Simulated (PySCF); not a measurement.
Exercise with solution: dipole moment from atomic charges

Ga(F)(OH)2(OH2) (FGaH₄O₃), SMILES O.[Ga]([F])([OH])[OH] (of its parts, which are bonded in the computed structure), neutral, multiplicity 1. Atoms are numbered in the order given.

```xyz
9

Ga     0.1518    -0.1189    -0.1242
F      1.2455     1.2075     0.3295
O      0.6391    -1.7983     0.2430
H      1.4081    -1.8469     0.8252
O     -1.0379     0.2260    -1.4340
H     -1.1244    -0.4682    -2.0980
O     -1.2729     0.6652     1.2098
H     -1.9513     0.8750     0.5401
H     -0.8730     1.5141     1.4664
```
Charge 0, spin multiplicity 1.

The structure is a stationary point at B3LYP-D3(BJ)/def2-SVP. One conformer was computed; it need not be the lowest.

Charges (e) from PBE/def2-TZVP in PySCF:

```tsv
atom	ESP fit	IAO
Ga1	0.941	1.146
F2	-0.452	-0.543
O3	-0.720	-0.747
H4	0.385	0.359
O5	-0.790	-0.774
H6	0.425	0.361
O7	-0.628	-0.586
H8	0.418	0.392
H9	0.422	0.392
```

The dipole moment of the full density is 2.14 D.

Question: What dipole moment does each set of point charges give, and which comes closer to that of the density?

Answer: 
μ = Σ q r, and 1 e Å = 4.8032 D.
ESP fit: Σ q r = (-0.381, 0.135, 0.203) e Å, |μ| = 2.17 D.
IAO: Σ q r = (-0.438, 0.091, 0.224) e Å, |μ| = 2.40 D.
ESP fit comes closer in size. Point charges leave out the atoms' own dipoles (lone pairs, polarised bonds); fits to the potential absorb them, partitions of the density don't.
